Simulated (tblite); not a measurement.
Species: C3H11OSi2 (doublet state).
Atom-mapped SMILES: `[CH3:1][SiH2:2][CH2:3][C:4]([OH:5])[SiH3:6]` (hydrogens: H7, H8, H9 on C1; H10, H11 on Si2; H12, H13 on C3; H14 on O5; H15, H16, H17 on Si6)

Computed with GFN2-xTB (tblite), gas phase: L-BFGS steps from a force-field or distance-geometry start until the largest atomic force falls under 0.01 eV/Å.

Step 57: E = -529.9816 eV
```
atom  x, y, z in Å  |  force x, y, z in eV/Å
C1      2.4838   -0.0250    0.8281    0.007   0.093  -0.019
Si2     1.2349   -1.2058    0.0462   -0.029  -0.091   0.004
C3     -0.1041   -0.2176   -0.9326    0.007  -0.039  -0.070
C4     -1.3186    0.0290   -0.1133    0.075  -0.103  -0.086
O5     -1.9818   -1.0777    0.3625    0.192  -0.188  -0.120
Si6    -2.1962    1.6609   -0.0404   -0.075  -0.089  -0.163
H7      3.4680   -0.1434    0.3893    0.055   0.028   0.027
H8      2.5651   -0.2085    1.8955    0.067   0.047  -0.049
H9      2.1750    1.0046    0.6861    0.059   0.109   0.061
H10     1.8719   -2.2119   -0.8152    0.003   0.053  -0.088
H11     0.6301   -1.9522    1.1549   -0.173  -0.101   0.014
H12    -0.3734   -0.7716   -1.8405   -0.018  -0.191   0.073
H13     0.3024    0.7265   -1.3013   -0.036   0.007   0.203
H14    -1.4918   -1.8952    0.1495   -0.228   0.445   0.064
H15    -2.9854    1.8775   -1.2814    0.052   0.074   0.126
H16    -3.1268    1.7195    1.0849    0.082  -0.028   0.019
H17    -1.1602    2.7030    0.0166   -0.039  -0.025   0.005
```

Step 58: E = -529.9880 eV
```
atom  x, y, z in Å  |  force x, y, z in eV/Å
C1      2.4916   -0.0311    0.8279    0.016   0.052  -0.029
Si2     1.2346   -1.2082    0.0466    0.023  -0.067  -0.013
C3     -0.1038   -0.2161   -0.9336   -0.005  -0.115   0.038
C4     -1.3276    0.0232   -0.1279    0.079   0.255  -0.073
O5     -1.9836   -1.0713    0.3653   -0.014  -0.159  -0.009
Si6    -2.2064    1.6573   -0.0501   -0.058  -0.143  -0.174
H7      3.4772   -0.1529    0.3890   -0.004   0.034   0.028
H8      2.5770   -0.2166    1.8954    0.047   0.055  -0.064
H9      2.1851    0.9995    0.6869    0.071   0.101   0.066
H10     1.8742   -2.2094   -0.8211   -0.019   0.065  -0.068
H11     0.6335   -1.9610    1.1544   -0.169  -0.085   0.003
H12    -0.3668   -0.7650   -1.8441    0.003  -0.203   0.007
H13     0.2986    0.7330   -1.2851    0.008   0.058   0.134
H14    -1.4789   -1.8776    0.1813   -0.104   0.127   0.007
H15    -2.9961    1.8912   -1.2860    0.051   0.054   0.098
H16    -3.1395    1.7171    1.0712    0.065  -0.045   0.050
H17    -1.1762    2.6999    0.0189    0.012   0.014   0.001
```

Step 59: E = -529.9969 eV
```
atom  x, y, z in Å  |  force x, y, z in eV/Å
C1      2.4795   -0.0161    0.8289    0.010  -0.029  -0.052
Si2     1.2304   -1.2090    0.0481    0.115  -0.040   0.031
C3     -0.1031   -0.2258   -0.9456   -0.034  -0.117   0.068
C4     -1.3216    0.0187   -0.1347   -0.008   0.086  -0.046
O5     -1.9905   -1.0817    0.3395   -0.063   0.119   0.004
Si6    -2.1937    1.6536   -0.0461   -0.049  -0.070  -0.024
H7      3.4681   -0.1378    0.3939   -0.046   0.059   0.027
H8      2.5652   -0.2015    1.8964    0.034   0.060  -0.060
H9      2.1683    1.0133    0.6876    0.074   0.079   0.053
H10     1.8827   -2.2142   -0.8101   -0.044   0.093  -0.037
H11     0.6238   -1.9543    1.1607   -0.150  -0.070  -0.032
H12    -0.3726   -0.7892   -1.8460    0.036  -0.139   0.008
H13     0.2953    0.7245   -1.2981    0.021   0.015   0.083
H14    -1.4837   -1.8821    0.1620   -0.003  -0.043  -0.036
H15    -2.9979    1.9073   -1.2616    0.012   0.052   0.028
H16    -3.1081    1.7221    1.0951    0.102  -0.058  -0.007
H17    -1.1491    2.6842    0.0189   -0.006   0.004  -0.008
```

Task: Estimate the geometry and energy of step 60. (The exact step hangs on the optimiser's Hessian estimate; all steps are aligned on step 59, rigid shifts and turns removed.)

Result: E = -530.0161 eV, largest force 0.304 eV/Å
```
atom  x, y, z in Å  |  force x, y, z in eV/Å
C1      2.4492    0.0251    0.8338   -0.018  -0.104  -0.082
Si2     1.2258   -1.2094    0.0629    0.213   0.001   0.065
C3     -0.1064   -0.2637   -0.9684   -0.035  -0.114   0.097
C4     -1.3187   -0.0025   -0.1590   -0.108   0.089  -0.013
O5     -2.0096   -1.1037    0.2851   -0.123   0.275   0.038
Si6    -2.1498    1.6529   -0.0263   -0.071  -0.094   0.111
H7      3.4437   -0.0865    0.4036   -0.127   0.099   0.032
H8      2.5391   -0.1517    1.9030    0.011   0.080  -0.069
H9      2.1138    1.0478    0.6824    0.112  -0.001   0.059
H10     1.9205   -2.2111   -0.7695   -0.077   0.103  -0.016
H11     0.5964   -1.9456    1.1693   -0.112  -0.057  -0.045
H12    -0.3840   -0.8642   -1.8424    0.104  -0.057  -0.022
H13     0.2901    0.6807   -1.3355    0.029  -0.019  -0.015
H14    -1.5246   -1.9041    0.0669    0.048  -0.152  -0.050
H15    -3.0099    1.9650   -1.1857    0.011   0.014  -0.015
H16    -3.0086    1.7304    1.1630    0.142  -0.063  -0.069
H17    -1.0742    2.6526    0.0056    0.001   0.000  -0.006
```

The energy changes by -0.0192 eV. The first-order estimate −F·Δx gives -0.0255 eV and the mean of the old and new forces, exact on a quadratic surface, -0.0192 eV. The step makes an angle of 78° with the force vector and moves no atom by more than 0.121 Å.

The cost below is that of the whole relaxation. Hardware: an Arm Neoverse V1 with one thread, shared host. Cost: 1.4 s wall.
